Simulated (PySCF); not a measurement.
A side-by-side comparison of computed properties.

First species: C3H14N2Si3.
InChI=1S/C3H14N2Si3/c1-3-8(7-4)5(2)6/h3,8H,1,4,7H2,2,6H3/t8-/m1/s1

Second species: C3H14N2Si3.
SMILES: `C=N[SiH2]N(C)[SiH2]C[SiH3]`

Levels: PBE0/pcSseg-1 for dipole moment, HOMO energy, LUMO energy and HOMO–LUMO gap; GFN2-xTB for rotational constant A and rotational constant C. Geometries: GFN2-xTB. Each structure is a single optimised conformer of the isolated species, non-relativistic unless stated; the electronic structure was computed with PySCF and density fitting.

Dipoles, sizes and rotational constants follow the conformer. The torsions of the flexible species, by atom-mapped SMILES:
- `[CH2:1]=[CH:2][Si@@H:3]([SiH2:4][NH2:5])[N:6]([CH3:7])[SiH3:8]`: C1–C2–Si3–Si4 15°, C2–Si3–Si4–N5 -79°, C2–Si3–N6–C7 78°, H–N5–Si4–Si3 67°, H–N5–Si4–Si3 -69°
- `[CH2:1]=[N:2][SiH2:3][N:4]([CH3:5])[SiH2:6][CH2:7][SiH3:8]`: C1–N2–Si3–N4 136°, N2–Si3–N4–C5 -24°, Si3–N4–Si6–C7 103°, N4–Si6–C7–Si8 -52°

Values for the first species:

```
Dipole moment         : 1.58 D
HOMO energy           : -6.55 eV
LUMO energy           : -0.58 eV
HOMO–LUMO gap         : 5.97 eV
Rotational constant A : 1.427 GHz
Rotational constant C : 0.619 GHz
```

(1) Estimate the same properties for the second species, and the change in each.

Answers

(1) 
```tsv
property	first	second	second less first
dipole moment	1.58 D	1.43 D	-0.15 D
HOMO energy	-6.55 eV	-6.71 eV	-0.16 eV
LUMO energy	-0.58 eV	-0.90 eV	-0.32 eV
HOMO–LUMO gap	5.97 eV	5.81 eV	-0.16 eV
rotational constant A	1.427 GHz	1.847 GHz	+0.420 GHz
rotational constant C	0.619 GHz	0.559 GHz	-0.060 GHz
```

On the first: The dipole equals about 5.3 × 10⁻³⁰ C·m (1 D = 3.33564 × 10⁻³⁰ C·m).

On the second: In atomic units the dipole is 0.56 e·bohr (1 au = 2.5417 D). A dipole of 1.43 D is allowed in C1, and pure rotational transitions are dipole-allowed.

Of two timed runs behind this (PBE0/pcSseg-1 NMR shielding; inputs of 22 atoms), the shorter took 71 s of wall time and the longer 1.9 min, on one thread of Arm Neoverse N1 or Arm Neoverse V1. The hosts were shared with other jobs.
